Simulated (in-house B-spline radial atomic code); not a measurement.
Ionisation energies along the 76-electron series, configuration [Xe] 4f14 5d8, as differences of self-consistent energies. NIST's values go from ground level to ground level; the uncertainty of those that are theory runs from under 0.1 % in few-electron ions to several per cent in heavy many-electron ones. Computed with a B-spline radial code for spherical atoms: non-relativistic Hartree-Fock, average of the configuration, point nuclei.

This level leaves out relativity, spin-orbit splitting included, which matters for heavy ions.

| ion | configuration after | ionisation energy (eV) | IE/(q+1)² (eV) | -ε less Coulomb ΔSCF (eV) | tabulated value (eV) | tabulated kind | computed minus tabulated (eV) |
| --- | --- | --- | --- | --- | --- | --- | --- |
| Pt2+ | [Xe] 4f14 5d7 | 31.62 | 3.5129 | 1.3104 | 29 | tabulated theory | 2.62 |
| Au3+ | [Xe] 4f14 5d7 | 47.55 | 2.9719 | 1.219 | 45 | tabulated theory | 2.55 |
| Hg4+ | [Xe] 4f14 5d7 | 65.16 | 2.6064 | 1.1586 | 61.2 | measured | 3.96 |
| Tl5+ | [Xe] 4f14 5d7 | 84.32 | 2.3421 | 1.116 | 80 | tabulated theory | 4.32 |
| Pb6+ | [Xe] 4f14 5d7 | 104.93 | 2.1415 | 1.0845 | 100.1 | tabulated theory | 4.83 |
| Bi7+ | [Xe] 4f14 5d7 | 126.95 | 1.9836 | 1.0605 | 122 | tabulated theory | 4.95 |
| Po8+ | [Xe] 4f14 5d7 | 150.32 | 1.8559 | 1.0419 | 146.1 | tabulated theory | 4.22 |
| At9+ | [Xe] 4f14 5d7 | 175.02 | 1.7502 | 1.0271 | 169 | tabulated theory | 6.02 |

Cost: 16 timed runs behind this needed 0.07 to 0.13 s of wall time each (median 0.08 s), on one thread (processor not recorded).
